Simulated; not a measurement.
Reactions of Ge2H6Te (`[GeH3][Te][GeH3]`).

Gas-phase electronic energies from the program, PBE0-D4/def2-TZVP geometries. CCSD(T)/CBS adds triple-zeta CCSD(T) − MP2 to the extrapolated MP2 energy (def2 sets, frozen cores). This one scheme is used for every species. Functionals use def2-TZVPP. B3LYP here is the variant with VWN-RPA as its local correlation; programs differ in this. Elements past krypton have def2 core potentials. For Br, Ga, Ge, Te outer-core shells are correlated without core-valence functions, which leaves a few kJ/mol of doubt a bond. Scalar relativity is left out up to krypton. One conformer a species, not always the lowest.

```json
{"reaction": "`[GeH3][Te][GeH3]` → `[GeH3][TeH]` + `[GeH2]`", "CCSD(T)/CBS(def2) (eV)": "?"}
{"reaction": "`[GeH3][Te][GeH3]` + `C=CBr` → `C=[C]([GeH3])Br` + `[GeH3][TeH]`", "CCSD(T)/CBS(def2) (eV)": "0.80"}
{"reaction": "`[GeH3][Te][GeH3]` + `COC=O` → `O=C[O][GeH3]` + `C[Te][GeH3]`", "CCSD(T)/CBS(def2) (eV)": "-0.12"}
{"reaction": "`[GeH3][Te][GeH3]` + fluoromethane → `[F][GeH3]` + `C[Te][GeH3]`", "CCSD(T)/CBS(def2) (eV)": "?"}
{"reaction": "`[GeH3][Te][GeH3]` + trichlorosilane → `[GeH3][TeH]` + `Cl[Si](Cl)(Cl)[GeH3]`", "CCSD(T)/CBS(def2) (eV)": "0.56"}
{"reaction": "`[GeH3][Te][GeH3]` + `OC[TeH]` → `[GeH3][O]C[TeH]` + `[GeH3][TeH]`", "CCSD(T)/CBS(def2) (eV)": "?"}
{"reaction": "`[GeH3][Te][GeH3]` + CH₄ → `C[Te][GeH3]` + GeH₄", "CCSD(T)/CBS(def2) (eV)": "1.16"}
{"reaction": "`[GeH3][Te][GeH3]` + `[SH][GeH3]` → `[GeH3][S][GeH3]` + `[GeH3][TeH]`", "CCSD(T)/CBS(def2) (eV)": "0.21"}
{"reaction": "`[GeH3][Te][GeH3]` + `[CH3][GaH][Cl]` → `[Cl][GaH][GeH3]` + `C[Te][GeH3]`", "CCSD(T)/CBS(def2) (eV)": "0.67"}
{"reaction": "`[GeH3][Te][GeH3]` + `[SiH3]N[SiH3]` → `[SiH3][N]([SiH3])[GeH3]` + `[GeH3][TeH]`", "CCSD(T)/CBS(def2) (eV)": "0.58"}
```

Fill in the missing values. (Estimate.)

The calculation gave: `[GeH3][Te][GeH3]` → `[GeH3][TeH]` + `[GeH2]`: +2.50 eV; `[GeH3][Te][GeH3]` + fluoromethane → `[F][GeH3]` + `C[Te][GeH3]`: -0.43 eV; `[GeH3][Te][GeH3]` + `OC[TeH]` → `[GeH3][O]C[TeH]` + `[GeH3][TeH]`: +0.56 eV.

Largest T1 diagnostic: 0.015, for `COC=O`.

Wall-clock times of runs on species here (3 to 13 atoms): PBE0-D4/def2-TZVPP single point (22 runs), 0.25 to 5.5 s each on 2 to 4 threads; PBE0-D4/def2-TZVP relaxation (22 runs), 0.85 s to 2.6 min each on 2 to 4 threads; CCSD(T)/def2-TZVPP single point (22 runs), 0.55 s to 5.2 min each on 2 to 4 threads, plus one NVIDIA H100 GPU for one of the runs; PBE0-D4/def2-TZVP vibrational analysis (20 runs), 1.7 s to 4 min each on 2 to 4 threads. They ran on various Arm Neoverse and Intel Xeon processors (where recorded). Some hosts and some GPUs were shared, so the times are rough. The program was a development build.
